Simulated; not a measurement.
Gas-phase electronic energies from the program, PBE0-D4/def2-TZVP geometries. CCSD(T)/CBS adds triple-zeta CCSD(T) − MP2 to the extrapolated MP2 energy (def2 sets, frozen cores). This one scheme is used for every species. Each species was taken in one conformer, which may not be the lowest.

`O[SiH](O)F` + `C[SiH3]` → `O[SiH](F)C[SiH3]` + H₂O  (formal exchange of groups at the Si–O bond)

`O[SiH](O)F`:

Z-matrix (Å, degrees):
```
Si
O 1 1.619
F 1 1.595 2 111.7
O 1 1.630 2 108.7 3 118.8
H 1 1.469 2 107.5 3 -117.0
H 2 0.959 1 118.7 3 -79.5
H 4 0.958 1 118.6 2 -158.0
```

`C[SiH3]`:

Cartesian coordinates in Å:
```
C 0.890 -0.371 -0.212
Si -0.796 0.332 0.190
H 0.881 -0.866 -1.186
H 1.193 -1.104 0.538
H 1.643 0.419 -0.239
H -1.209 1.329 -0.835
H -0.782 1.008 1.516
H -1.821 -0.747 0.229
```

`O[SiH](F)C[SiH3]`:

```xyz
12

O    -1.560   -1.910   -1.156
Si   -0.235   -0.992   -0.894
F     0.968   -1.917   -0.385
C    -0.486    0.322    0.386
Si    1.015    1.388    0.753
H    -1.998   -2.322   -0.410
H     0.135   -0.449   -2.215
H    -1.302    0.971    0.047
H    -0.814   -0.142    1.325
H     0.640    2.519    1.642
H     1.566    1.946   -0.512
H     2.071    0.585    1.419
```

H₂O:

Cartesian coordinates in Å:
```
O 0.028 0.185 -0.341
H -0.147 -0.747 -0.194
H 0.119 0.563 0.536
```

```json
{"species": "`O[SiH](O)F`", "MP2/CBS(def2) energy (Eh)": "-541.16515"}
{"species": "`C[SiH3]`", "MP2/CBS(def2) energy (Eh)": "-330.68857"}
{"species": "`O[SiH](F)C[SiH3]`", "MP2/CBS(def2) energy (Eh)": "-795.44726"}
{"species": "H₂O", "MP2/CBS(def2) energy (Eh)": "-76.36589"}
```

Task: Work out ΔE.

Result: ΔE = (-795.44726) + (-76.36589) − (-541.16515) − (-330.68857) = 0.04057 Eh = +25.5 kcal/mol. CCSD(T)/CBS gives +25.4 kcal/mol.

Largest T1 diagnostic among the species: 0.011.

In def2-TZVPP, CCSD(T) changes the Hartree–Fock value by −5.3 kcal/mol (the triples alone add −0.7 kcal/mol) and MP2 changes it by −5.3 kcal/mol. The D4 term adds −2.0 kcal/mol with B3LYP and −1.2 kcal/mol with PBE0; it sums over pairs of atoms, weighted by their polarisabilities, and B3LYP, whose exchange is more repulsive, gets the larger term.

B3LYP here is the variant with VWN-RPA as its local correlation; programs differ in this.

Wall times of runs on species here (3 to 12 atoms): PBE0-D4/def2-TZVPP single point (4 runs), 0.2 to 5.5 s each on 2 to 4 threads; CCSD(T)/def2-TZVPP single point (4 runs), 0.3 s to 4.8 min each on 2 to 4 threads, plus one NVIDIA H100 GPU for one of the runs; PBE0-D4/def2-TZVP relaxation (4 runs), 0.8 to 72 s each on 2 to 4 threads; PBE0-D4/def2-TZVP vibrational analysis (3 runs), 0.8 to 54 s each on 2 to 4 threads. They ran on Arm Neoverse V1 or Arm Neoverse V2 (where recorded). Some hosts and some GPUs were shared, so the times are rough. The program was a development build.
